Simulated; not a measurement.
Born–Oppenheimer molecular dynamics of Cl$_{2}$H$_{2}$OSn (6 atoms, charge 0, multiplicity 1). It starts from a relaxed structure.

All numbers below come from RKS PBE/def2-SVP.

```yaml
ensemble: NVE (velocity Verlet)
time_step: 1 fs
steps_asked: 250
starting_velocities_drawn_for: 2000 K
seed: 682150
```

Frames 5 fs apart, positions in Å, forces in eV/Å.

Velocities at 180 fs (Å/ps):

```
Sn -2.10 2.62 -0.06
Cl 2.39 -2.81 -3.49
O 3.10 2.31 9.90
H 44.24 -16.78 -53.20
Cl 2.82 -6.52 0.15
H -29.67 -0.10 21.11
```

```xyz
6
Properties=species:S:1:pos:R:3:forces:R:3 time_fs=180 energy_less_start_eV=0.398 T=1232
Sn -0.062 -0.151 -0.017 -2.09 0.37 -0.04
Cl 0.105 -0.346 2.370 0.04 0.29 -0.45
O 1.573 -0.811 -0.828 0.91 -0.07 -0.46
H 2.292 -0.707 -0.187 0.65 0.06 0.13
Cl -0.857 2.075 -0.871 0.59 -1.28 0.63
H -1.057 -1.494 -0.590 -0.10 0.63 0.19
6
Properties=species:S:1:pos:R:3:forces:R:3 time_fs=185 energy_less_start_eV=0.356 T=1316
Sn -0.074 -0.137 -0.017 -0.90 0.02 0.19
Cl 0.117 -0.359 2.351 0.00 0.33 -0.17
O 1.595 -0.801 -0.783 2.02 -0.29 -0.23
H 2.544 -0.769 -0.430 -1.77 0.33 -0.22
Cl -0.841 2.038 -0.868 0.47 -0.89 0.46
H -1.198 -1.413 -0.467 0.18 0.50 -0.04
6
Properties=species:S:1:pos:R:3:forces:R:3 time_fs=190 energy_less_start_eV=0.455 T=1128
Sn -0.088 -0.124 -0.017 0.89 0.07 0.20
Cl 0.129 -0.370 2.332 0.02 0.33 0.06
O 1.635 -0.795 -0.744 -2.31 -0.43 -0.75
H 2.574 -0.748 -0.662 1.31 0.66 0.62
Cl -0.822 1.996 -0.862 0.34 -0.29 0.24
H -1.312 -1.228 -0.355 -0.25 -0.34 -0.38
6
Properties=species:S:1:pos:R:3:forces:R:3 time_fs=195 energy_less_start_eV=0.515 T=1009
Sn -0.100 -0.111 -0.017 1.11 -0.77 0.04
Cl 0.141 -0.379 2.312 0.04 0.30 0.26
O 1.659 -0.795 -0.716 0.06 -0.27 -0.39
H 2.635 -0.589 -0.774 -1.49 0.43 0.44
Cl -0.800 1.951 -0.855 0.11 0.57 -0.06
H -1.463 -1.101 -0.326 0.18 -0.25 -0.30
6
Properties=species:S:1:pos:R:3:forces:R:3 time_fs=200 energy_less_start_eV=0.422 T=1185
Sn -0.111 -0.099 -0.016 0.62 -1.98 -0.05
Cl 0.153 -0.385 2.294 0.03 0.27 0.43
O 1.674 -0.801 -0.693 -0.73 -0.18 -0.11
H 2.501 -0.287 -0.796 -0.51 0.36 0.20
Cl -0.778 1.911 -0.848 -0.12 1.53 -0.40
H -1.570 -1.034 -0.365 0.72 -0.01 -0.08
6
Properties=species:S:1:pos:R:3:forces:R:3 time_fs=205 energy_less_start_eV=0.441 T=1145
Sn -0.120 -0.091 -0.016 0.74 -2.83 0.27
Cl 0.166 -0.390 2.280 0.00 0.28 0.60
O 1.680 -0.805 -0.671 -0.15 1.61 -0.11
H 2.231 0.034 -0.764 -0.44 -1.10 0.03
Cl -0.757 1.880 -0.843 -0.29 2.40 -0.71
H -1.527 -0.982 -0.427 0.13 -0.36 -0.08
6
Properties=species:S:1:pos:R:3:forces:R:3 time_fs=210 energy_less_start_eV=0.784 T=490
Sn -0.127 -0.089 -0.015 0.26 -3.59 0.73
Cl 0.178 -0.393 2.269 -0.05 0.30 0.72
O 1.682 -0.791 -0.651 -0.96 1.62 0.00
H 1.887 0.180 -0.737 1.41 -0.65 -0.48
Cl -0.737 1.866 -0.844 -0.36 2.82 -0.88
H -1.451 -1.011 -0.509 -0.29 -0.49 -0.09
6
Properties=species:S:1:pos:R:3:forces:R:3 time_fs=215 energy_less_start_eV=0.686 T=678
Sn -0.134 -0.094 -0.012 -0.55 -3.87 0.39
Cl 0.191 -0.393 2.263 -0.13 0.27 0.80
O 1.670 -0.754 -0.632 -0.71 0.89 -0.11
H 1.863 0.190 -0.815 1.44 -0.07 -0.54
Cl -0.720 1.871 -0.850 -0.39 2.62 -0.81
H -1.420 -1.140 -0.605 0.33 0.16 0.26
6
Properties=species:S:1:pos:R:3:forces:R:3 time_fs=220 energy_less_start_eV=0.348 T=1328
Sn -0.142 -0.107 -0.009 -0.12 -2.54 -0.18
Cl 0.202 -0.392 2.262 -0.17 0.20 0.82
O 1.649 -0.700 -0.615 1.15 1.52 -1.04
H 2.140 0.106 -1.000 -0.72 -1.40 0.62
Cl -0.706 1.894 -0.861 -0.38 1.95 -0.53
H -1.327 -1.242 -0.644 0.25 0.27 0.31
6
Properties=species:S:1:pos:R:3:forces:R:3 time_fs=225 energy_less_start_eV=0.358 T=1312
Sn -0.150 -0.125 -0.006 0.72 -0.66 -0.31
Cl 0.212 -0.390 2.268 -0.18 0.18 0.71
O 1.640 -0.630 -0.610 -0.05 -1.07 0.24
H 2.325 -0.174 -1.094 0.26 0.84 -0.40
Cl -0.694 1.929 -0.876 -0.30 1.06 -0.17
H -1.187 -1.295 -0.621 -0.46 -0.34 -0.07
6
Properties=species:S:1:pos:R:3:forces:R:3 time_fs=230 energy_less_start_eV=0.540 T=962
Sn -0.158 -0.144 -0.004 0.56 -0.09 -0.76
Cl 0.221 -0.386 2.277 -0.19 0.19 0.53
O 1.640 -0.569 -0.607 1.69 -0.52 -0.70
H 2.435 -0.385 -1.185 -1.57 0.25 0.74
Cl -0.684 1.972 -0.893 -0.19 0.18 0.16
H -1.136 -1.408 -0.602 -0.29 0.00 0.03
6
Properties=species:S:1:pos:R:3:forces:R:3 time_fs=235 energy_less_start_eV=0.608 T=831
Sn -0.163 -0.164 -0.003 0.23 -0.14 -1.13
Cl 0.229 -0.381 2.291 -0.20 0.21 0.28
O 1.653 -0.518 -0.607 -0.65 -0.53 1.41
H 2.354 -0.499 -1.235 0.60 0.40 -1.20
Cl -0.675 2.016 -0.908 -0.07 -0.53 0.42
H -1.151 -1.517 -0.575 0.09 0.60 0.23
```

Of the whole run (250 fs, mean temperature of the second half 1015 K): The conserved energy stayed within 0.87 meV per atom of its start (net change -0.2 meV per atom), so the integration is sound. Over the second half the temperature averaged 0.51 of the 2000 K drawn at the start: a run that starts near a minimum puts about half its kinetic energy into the potential. A run of 0.25 ps of so small a system gives no equilibrium averages.

Run time: 5.1 min on 2 threads of Arm Neoverse V1, with other jobs on the host, peak memory 0.13 GiB.
